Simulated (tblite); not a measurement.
Calculated harmonic vibrations of the isolated species, GFN2-xTB (tblite), most abundant isotopes, no scaling. Errors from tens to a few hundred cm⁻¹ against measured bands are possible. Modes of hydrogen on silicon can be 10 to 20 % off. One conformer each. Thermal functions are those of the rigid rotor and harmonic oscillator, without mixing of conformers.

Task: Order these by their ideal-gas entropy at 298.15 K and 1 bar, highest first (J/(mol K)).
A. `F[Si]([SiH3])(N[SiH3])N[SiH3]`
B. `C1CS1`
C. `O=C1C=CCS1`
D. `C(=O)c1pcpcp1`
E. `[SiH3]O[SiH2]C([SiH3])[SiH3]`

Result: A (516.3), E (467.4), D (387.4), C (312.1), B (254.5).

| SMILES | atoms | mass (u) | symmetry number | modes under 300 cm⁻¹ | ZPE (kJ/mol) | S translation (J/(mol K)) | S rotation | S vibration | S | Cp |
| --- | --- | --- | --- | --- | --- | --- | --- | --- | --- | --- |
| F[Si]([SiH3])(N[SiH3])N[SiH3] | 18 | 170.00 | 1 | 13 | 279.2 | 172.9 | 127.6 | 215.8 | 516.3 | 216.6 |
| [SiH3]O[SiH2]C([SiH3])[SiH3] | 18 | 152.00 | 1 | 10 | 287.0 | 171.5 | 124.9 | 171.0 | 467.4 | 200.2 |
| O=Cc1pcpcp1 | 11 | 159.94 | 1 | 6 | 154.0 | 172.1 | 124.3 | 90.9 | 387.4 | 129.7 |
| O=C1C=CCS1 | 10 | 100.00 | 1 | 1 | 180.4 | 166.3 | 111.5 | 34.3 | 312.1 | 90.1 |
| C1CS1 | 7 | 60.00 | 2 | 0 | 140.5 | 159.9 | 88.8 | 5.7 | 254.5 | 52.6 |

Entropies and Cp are for 298.15 K and 1 bar.

Cost: 4 of the runs behind this (GFN2-xTB harmonic vibrations; inputs of 10 to 18 atoms) took 0.2 to 1.5 s of wall time each, on one thread of various AMD EPYC, Arm Neoverse and Intel Xeon processors. The hosts were shared, so the times are rough.
